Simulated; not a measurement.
Reaction (ligand exchange at the Si–C bond): `CC[Si](F)(F)Cl` + `S[SiH2]Cl` → `F[Si](F)(Cl)S[SiH2]Cl` + `CC`

Calculated with an electronic-structure code (gas phase, PBE0-D4/def2-TZVP geometries, no zero-point term in ΔE). CBS: MP2 limit from def2 TZ/QZ plus the TZ coupled-cluster correction, frozen cores. This one scheme is used for every species. DFT in def2-TZVPP. Each species was taken in one conformer, which may not be the lowest.

`CC[Si](F)(F)Cl`:

Z-matrix (Å, degrees):
```
C
C 1 1.529
H 1 1.092 2 110.8
H 1 1.092 2 111.4 3 119.9
H 1 1.092 2 111.4 3 -119.9
Si 2 1.839 1 113.5 3 180.0
H 2 1.095 1 111.0 3 -58.8
H 2 1.095 1 111.0 3 58.8
F 6 1.584 2 111.0 1 -58.9
F 6 1.584 2 111.0 1 59.0
Cl 6 2.030 2 112.6 1 -179.9
```

`S[SiH2]Cl`:

Z-matrix (Å, degrees):
```
Si
Cl 1 2.054
S 1 2.120 2 112.9
H 1 1.478 2 108.5 3 -116.6
H 1 1.479 2 106.5 3 122.3
H 3 1.344 1 94.3 2 70.4
```

`F[Si](F)(Cl)S[SiH2]Cl`:

Z-matrix (Å, degrees):
```
Si
F 1 1.579
Cl 1 2.015 2 108.1
F 1 1.575 2 107.9 3 -116.6
S 1 2.099 2 111.0 3 125.6
Si 5 2.141 1 100.0 2 -32.1
Cl 6 2.044 5 112.0 1 -59.8
H 6 1.475 5 111.1 1 61.0
H 6 1.477 5 103.8 1 -177.7
```

`CC`:

```xyz
8

C     0.097   -0.091    0.748
C    -0.097    0.091   -0.748
H    -0.811    0.162    1.301
H     0.354   -1.124    0.994
H     0.900    0.546    1.126
H     0.811   -0.162   -1.301
H    -0.354    1.124   -0.994
H    -0.900   -0.546   -1.126
```

(1) Is it downhill or uphill in electronic energy at CCSD(T)/CBS, and by how much? (Best estimate.)

(2) What do these levels give: PBE0-D4, ωB97X-V, ωB97M-V, B2PLYP, r2SCAN, HF/def2-TZVPP, MP2/def2-TZVPP, SCS-MP2/def2-TZVPP, CCSD(T)/def2-TZVPP, SCS-MP2/def2-QZVPP, MP2/CBS(def2), CCSD/CBS(def2)? (An estimate is asked.)

Largest T1 diagnostic among the species: 0.011.

## Answers

(1) Computed: Downhill: ΔE = -0.52 eV.

(2) The calculation gave: PBE0-D4 -0.55, ωB97X-V -0.51, ωB97M-V -0.51, B2PLYP -0.49, r2SCAN -0.54, HF/def2-TZVPP -0.44, MP2/def2-TZVPP -0.55, SCS-MP2/def2-TZVPP -0.51, CCSD(T)/def2-TZVPP -0.48, SCS-MP2/def2-QZVPP -0.53, MP2/CBS(def2) -0.59, CCSD/CBS(def2) -0.50 eV.

The D4 term adds −0.11 eV with B3LYP and −0.06 eV with PBE0; it sums over pairs of atoms, weighted by their polarisabilities, and B3LYP, whose exchange is more repulsive, gets the larger term. In def2-TZVPP, CCSD(T) changes the Hartree–Fock value by −0.04 eV (the triples alone add −0.02 eV) and MP2 changes it by −0.11 eV.

B3LYP here is the variant with VWN-RPA as its local correlation; programs differ in this.

Wall times of runs on species here (6 to 11 atoms): PBE0-D4/def2-TZVPP single point (4 runs), 0.65 to 8 s each on 2 to 4 threads, plus one NVIDIA H100 GPU for one of the runs; wB97M-V/def2-TZVPP single point (4 runs), 3.8 to 16 s each on 2 to 4 threads, plus one NVIDIA H100 GPU for one of the runs; CCSD(T)/def2-TZVPP single point (4 runs), 6 s to 6.2 min each on 2 to 4 threads, plus one NVIDIA H100 GPU for one of the runs; CCSD(T)/def2-QZVPP single point, 4.8 min on 2 threads. They ran on AMD EPYC 7R13 or Arm Neoverse V1 (where recorded). Some hosts and some GPUs were shared, and the program was a development build.
